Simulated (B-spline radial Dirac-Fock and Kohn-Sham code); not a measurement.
## Electron momentum distribution of Rn⁶⁺: Compton profiles

System: Rn⁶⁺, 1s2 2s2 2p6 3s2 3p6 3d10 4s2 4p6 4d10 4f14 5s2 5p6 5d10 6s2.

Calculated with an atomic code on a B-spline grid, using the impulse approximation on configuration-average Dirac-Fock orbitals. pz is in atomic units of momentum; subshell profiles are per electron, for a selection of subshells; open shells are spread over both j values by their weights.

| pz | J total | J 3s1/2 | J 3d5/2 | J 4d3/2 | J 6s1/2 |
| --- | --- | --- | --- | --- | --- |
| 0 | 7.790 | 0.0644 | 0.0274 | 0.0660 | 0.622 |
| 0.1 | 7.763 | 0.0644 | 0.0274 | 0.0660 | 0.610 |
| 0.2 | 7.685 | 0.0644 | 0.0274 | 0.0660 | 0.575 |
| 0.3 | 7.565 | 0.0643 | 0.0274 | 0.0660 | 0.521 |
| 0.4 | 7.412 | 0.0642 | 0.0274 | 0.0660 | 0.455 |
| 0.5 | 7.242 | 0.0641 | 0.0274 | 0.0660 | 0.382 |
| 0.6 | 7.065 | 0.0640 | 0.0274 | 0.0660 | 0.310 |
| 0.8 | 6.730 | 0.0636 | 0.0274 | 0.0660 | 0.187 |
| 1 | 6.447 | 0.0631 | 0.0274 | 0.0660 | 0.108 |
| 1.2 | 6.204 | 0.0626 | 0.0274 | 0.0660 | 0.0700 |
| 1.4 | 5.969 | 0.0619 | 0.0274 | 0.0660 | 0.0587 |
| 1.6 | 5.713 | 0.0612 | 0.0274 | 0.0660 | 0.0575 |
| 1.8 | 5.424 | 0.0603 | 0.0274 | 0.0659 | 0.0565 |
| 2 | 5.108 | 0.0594 | 0.0274 | 0.0658 | 0.0519 |
| 2.5 | 4.300 | 0.0568 | 0.0274 | 0.0653 | 0.0305 |
| 3 | 3.628 | 0.0537 | 0.0274 | 0.0643 | 0.0135 |
| 4 | 2.834 | 0.0467 | 0.0273 | 0.0597 | 0.00587 |
| 5 | 2.404 | 0.0391 | 0.0273 | 0.0515 | 0.00528 |
| 7 | 1.703 | 0.0247 | 0.0267 | 0.0300 | 0.00144 |
| 10 | 0.9809 | 0.0107 | 0.0244 | 0.00842 | 0.000633 |
| 15 | 0.4833 | 0.00500 | 0.0168 | 0.00240 | 0.000180 |
| 20 | 0.2741 | 0.00472 | 0.00929 | 0.00216 | 5.89e-05 |
| 30 | 0.1083 | 0.00175 | 0.00212 | 0.000717 | 3.26e-05 |
| 40 | 0.05131 | 0.000362 | 0.000463 | 0.000175 | 6.46e-06 |
| 60 | 0.01664 | 0.000155 | 3.11e-05 | 1.33e-05 | 1.80e-06 |
| 100 | 0.003742 | 7.14e-05 | < 1e-6 | < 1e-6 | < 1e-6 |

J(0) = 7.790. The 6s1/2 subshell gives the largest part, 16 %.

Mean momentum ⟨p⟩ by subshell (a.u.): 1s1/2 98.3, 2s1/2 35.0, 2p1/2 45.7, 2p3/2 38.2, 3s1/2 17.5, 3p1/2 20.9, 3p3/2 18.6, 3d3/2 22.4, 3d5/2 21.7, 4s1/2 9.24, 4p1/2 10.4, 4p3/2 9.46, 4d3/2 10.6, 4d5/2 10.3, 4f5/2 11.0, 4f7/2 10.9, 5s1/2 4.32, 5p1/2 4.60, 5p3/2 4.17, 5d3/2 4.14, 5d5/2 4.00, 6s1/2 1.92.
